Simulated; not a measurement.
Ideal-gas functions of C3H4BrF, SMILES `FC1(Br)CC1` at 400 K and 1 bar, from a frequency run at PBE0-D4/def2-TZVP.

Molar mass 138.97 g/mol, point group Cs (symmetry number 1), electronic degeneracy 1, moments of inertia 81.329, 230.255, 270.823 u Å². Harmonic wavenumbers (cm⁻¹, unscaled): 261, 285, 324, 467, 514, 756, 844, 903, 991, 1029, 1053, 1087, 1179, 1209, 1340, 1439, 1494, 3162, 3163, 3251, 3263.

Use S(trans) = R[1.5 ln M + 2.5 ln T − 1.1517]; rotational temperatures θ = 24.2544 K / I; S(rot) = R[ln(√π/σ · √(T³/θAθBθC)) + 1.5]; for each mode x = 1.438777 ν̃/T, S = R[x/(eˣ − 1) − ln(1 − e⁻ˣ)] and H = RT x/(eˣ − 1); 1 cm⁻¹ = 0.0119627 kJ/mol; R = 8.31446 J/(mol·K).

Task: By hand: the entropy, in J/(mol·K).

Result: Translation 176.5. Rotation: θ = 0.2982, 0.1053, 0.0896 K, giving 116.4. Vibration, mode by mode: 9.14, 8.46, 7.50, 4.92, 4.30, 2.16, 1.68, 1.42, 1.10, 0.99, 0.92, 0.83, 0.64, 0.58, 0.39, 0.29, 0.25, 0.00, 0.00, 0.00, 0.00, in all 45.6. Electronic 0.0. Sum 338.5 J/(mol·K).

Task: By hand: H − E and G − E in kJ/mol, counted from the electronic energy.

Result: Zero-point energy ½ × 28014 × 0.0119627 = 167.6; thermal vibration 11.6; translation, rotation and pV give 4 RT = 13.3. H − E = 192.5 kJ/mol, and G − E = 192.5 − 400 × 338.5/1000 = 57.1 kJ/mol.

Vibration gives 13 % of the entropy.

Wall times of runs on this molecule (9 atoms): PBE0-D4/def2-TZVP relaxation, 8.5 s; PBE0-D4/def2-TZVP vibrational analysis, 48 s. They ran on 4 threads of AMD EPYC 9R45. The hosts were shared, and the program was a development build.
